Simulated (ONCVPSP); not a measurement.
PBE ONCV dataset for scandium, scalar-relativistic all-electron reference.

The input file (ONCVPSP 4.0.1):

```
# ATOM AND REFERENCE CONFIGURATION
# atsym  z   nc   nv     iexc    psfile
  Sc 21.00    5    2        4      upf
#
#   n    l    f
    1    0    2.00
    2    0    2.00
    2    1    6.00
    3    0    2.00
    3    1    6.00
    3    2    1.50
    4    0    1.50
#
# PSEUDOPOTENTIAL AND OPTIMIZATION
# lmax
    2
#
#   l,   rc,      ep,       ncon, nbas, qcut
    0    3.45    0.00    4    8    2.00
    1    3.40    0.31    4    8    2.10
    2    1.60    0.00    3    8    7.70
#
# LOCAL POTENTIAL
# lloc, lpopt,  rc(5),   dvloc0
    4    5    1.40    2.00
#
# VANDERBILT-KLEINMAN-BYLANDER PROJECTORs
# l, nproj, debl
    0    2    0.50
    1    2    0.80
    2    2    1.80
#
# MODEL CORE CHARGE
# icmod, fcfact, rcfact
    3    4.75    1.40
#
# LOG DERIVATIVE ANALYSIS
# epsh1, epsh2, depsh
   -2.00    5.00    0.02
#
# OUTPUT GRID
# rlmax, drl
    6.00    0.01
#
# TEST CONFIGURATIONS
# ncnf
    4
# nvcnf
#   n    l    f
    2
    3    2    1.00
    4    0    2.00
#
    2
    3    2    1.00
    4    0    1.00
#
    2
    3    2    1.00
    4    0    0.00
#
    3
    3    2    1.00
    4    0    0.00
    4    1    2.00
#
```

Command:

```bash
oncvpsp.x < Sc.dat > Sc.out
```

The program printed (shortened: citation, most of the input echo, consistency checks and plot data are left out):

```
ONCVPSP  (Optimized Norm-Conservinng Vanderbilt PSeudopotential)
scalar-relativistic version 4.0.1

#   n    l    f        energy (Ha)
    1    0    2.00    -1.6153597E+02
    2    0    2.00    -1.7358696E+01
    2    1    6.00    -1.4196798E+01
    3    0    2.00    -1.9594441E+00
    3    1    6.00    -1.1758557E+00
    3    2    1.50    -7.6532366E-02
    4    0    1.50    -1.3967986E-01

Reference configufation results
  iterations    27
  all-electron total energy (Ha)   -7.64031405D+02

Begin loop to  construct optimized pseudo wave functions
and semi-local pseudopoentials for all angular momenta

   Wellstate for l =  0  n =  5
     eigenvalue =   0.3603
     asymptotic potential =   0.8603
     half-point radius =  6.1941

Calculating optimized projector #   1

 for l=   0

    Fraction of norm inside rc  0.444067
    Optimizing pswf for qcut=   2.00 a_B^-1,  ecut=   2.00 Ha
    Residual kinetic energy error=  4.69D-04 Ha

    Energy error per electron        Cutoff
         Ha          eV             Ha
         0.01000     0.27211        0.75
         0.00100     0.02721        1.71
         0.00010     0.00272        6.69
         0.00001     0.00027       13.78

Calculating optimized projector #   2

 for l=   0

    Fraction of norm inside rc  0.296253
    Optimizing pswf for qcut=   2.00 a_B^-1,  ecut=   2.00 Ha
    Residual kinetic energy error=  3.30D-03 Ha

    Energy error per electron        Cutoff
         Ha          eV             Ha
         0.01000     0.27211        1.62
         0.00100     0.02721        2.70
         0.00010     0.00272        6.68
         0.00001     0.00027       13.54

WARNING wellstate: moderately localized bound state found for n= 4 l=  1
WARNING scattering state with energy  0.05000000
WARNING will be used for the first projector

   Wellstate for l =  1  n =  5
     eigenvalue =   0.0500
     asymptotic potential =   0.5500
     half-point radius = 25.2130

   Wellstate for l =  1  n =  6
     eigenvalue =   0.8500
     asymptotic potential =   1.3500
     half-point radius =  7.4536

Calculating optimized projector #   1

 for l=   1

    Fraction of norm inside rc  0.082896
    Optimizing pswf for qcut=   2.10 a_B^-1,  ecut=   2.20 Ha
    Residual kinetic energy error=  7.45D-05 Ha

    Energy error per electron        Cutoff
         Ha          eV             Ha
         0.01000     0.27211        0.31
         0.00100     0.02721        0.80
         0.00010     0.00272        2.12
         0.00001     0.00027        7.52

Calculating optimized projector #   2

 for l=   1

    Fraction of norm inside rc  0.189551
    Optimizing pswf for qcut=   2.10 a_B^-1,  ecut=   2.20 Ha
    Residual kinetic energy error=  7.83D-03 Ha

    Energy error per electron        Cutoff
         Ha          eV             Ha
         0.01000     0.27211        2.07
         0.00100     0.02721        2.99
         0.00010     0.00272        8.88
         0.00001     0.00027       19.12

   Wellstate for l =  2  n =  5
     eigenvalue =   1.7235
     asymptotic potential =   2.2235
     half-point radius =  4.0475

Calculating optimized projector #   1

 for l=   2

    Fraction of norm inside rc  0.455886
    Optimizing pswf for qcut=   7.71 a_B^-1,  ecut=  29.71 Ha
    Residual kinetic energy error=  7.05D-05 Ha

    Energy error per electron        Cutoff
         Ha          eV             Ha
         0.01000     0.27211       20.31
         0.00100     0.02721       24.95
         0.00010     0.00272       29.55
         0.00001     0.00027      101.75

Calculating optimized projector #   2

 for l=   2

    Fraction of norm inside rc  0.103394
    Optimizing pswf for qcut=   7.71 a_B^-1,  ecut=  29.71 Ha
    Residual kinetic energy error=  4.16D-04 Ha

    Energy error per electron        Cutoff
         Ha          eV             Ha
         0.01000     0.27211       22.59
         0.00100     0.02721       27.84
         0.00010     0.00272       44.70
         0.00001     0.00027      122.71

Construct Vanderbilt / Kleinmman-Bylander projectors

B matrix Hermiticity error, ll=   0
   1   2    1.2722E-05

  Orthonormal projector coefficients  3.0528E+00  3.3621E-01

B matrix Hermiticity error, ll=   1
   1   2    9.0001E-06

  Orthonormal projector coefficients  1.9893E+00  1.8956E-01

B matrix Hermiticity error, ll=   2
   1   2   -8.7935E-05

  Orthonormal projector coefficients -5.7306E+00 -1.7085E+00

Model core correction analysis
  based on d2Exc/dn_idn_j

d2excae - all-electron derivatives

   -1.959348D-02   -1.306470D-02
   -1.305849D-02   -3.091284D-02

d2excps - pseudofunction derivatives with no core correction

   -6.530382D-02   -1.723043D-02
   -1.722853D-02   -3.233556D-02

rms 2nd derivative error    2.305537E-02

rmatch, rhocmatch    2.2217    0.1323

Teter function model core charge with specified parameters

d2excps - pseudofunction derivatives with core correction

   -4.640773D-02   -1.373136D-02
   -1.372394D-02   -2.997764D-02

rms 2nd derivative error    1.342354E-02

Pseudoatom total energy   -1.620909

Diagnostic tests using Vanderbilt-Kleinman-Bylander pseudopotentials
  1 or more projectors used as specified by nproj input data

   l    rcore       rmatch      e in        delta e   norm test  slope test

   0   3.4589031   3.5639229  -0.1396799  -0.0000003   0.9999791   0.9999816
   0   3.4589031   3.5639229   0.3603201   0.0000000   1.0000435   1.0000435

   1   3.4177669   3.5215377   0.0500000   0.0000004   1.0000216   1.0000216
   1   3.4177669   3.5215377   0.8500000   0.0000003   1.0000895   1.0000895

   2   1.6084104   1.6572452  -0.0765324  -0.0000508   0.9999246   0.9994207
   2   1.6084104   1.6572452   1.7234676  -0.0000803   1.0002672   1.0002672

 Testing for bound ghosts
   n   l    E NL Schr. Eq   E Basis Diag.   E Cutoff

   1   0       -0.139680       -0.138986     21.81

   2   1       -0.047054       -0.040579     25.77

   3   2       -0.076583       -0.057204    132.89

 Testing for highly-localized positive-energy ghosts
       l    <radius>/rc     E Basis Diag.   E Cutoff

       1        0.688582        1.607054     25.77  WARNING - GHOST(+)

Test configuration 0

   n   l     f        eae           eps        diff
   1   0  2.0000 -161.53596804
   2   0  2.0000  -17.35869573
   2   1  6.0000  -14.19679801
   3   0  2.0000   -1.95944408
   3   1  6.0000   -1.17585569
   3   2  1.5000   -0.07653237   -0.07658321   -5.08D-05
   4   0  1.5000   -0.13967986   -0.13968013   -2.69D-07

    Total energies and differences
      AE_ref= -7.64031405D+02  AE_tst= -7.64031405D+02  dif=  0.00D+00
      PS_ref= -1.62090888D+00  PS_tst= -1.62090888D+00  dif=  2.22D-16
      PSP excitation error= -2.22D-16

Test configuration 1

psatom: WARNING lschvkbb convergence error n,l,iter=   3   2  18
ea(ii),et,emin,emax -7.755863E-02 -6.980277E-02 -6.980277E-02 -6.980277E-02
run_config: WARNING for fully non-local PS atom, stg. 1
 WARNING no output for configuration 2

Test configuration 2

psatom: WARNING lschvkbb convergence error n,l,iter=   1   0  16
ea(ii),et,emin,emax -1.881297E-01 -1.927912E-01 -1.927912E-01 -1.927912E-01
run_config: WARNING for fully non-local PS atom, stg. 1
 WARNING no output for configuration 3

Test configuration 3

psatom: WARNING lschvkbb convergence error n,l,iter=   1   0  15
ea(ii),et,emin,emax -2.268340E-01 -2.350470E-01 -2.350470E-01 -2.350470E-01
run_config: WARNING for fully non-local PS atom, stg. 1
 WARNING no output for configuration 4

Test configuration 4

psatom: WARNING lschvkbb convergence error n,l,iter=   1   0  15
ea(ii),et,emin,emax -2.268340E-01 -2.350470E-01 -2.350470E-01 -2.350470E-01
run_config: WARNING for fully non-local PS atom, stg. 1
 WARNING no output for configuration 5
```

The run took about 3 s on one core of a shared server CPU.
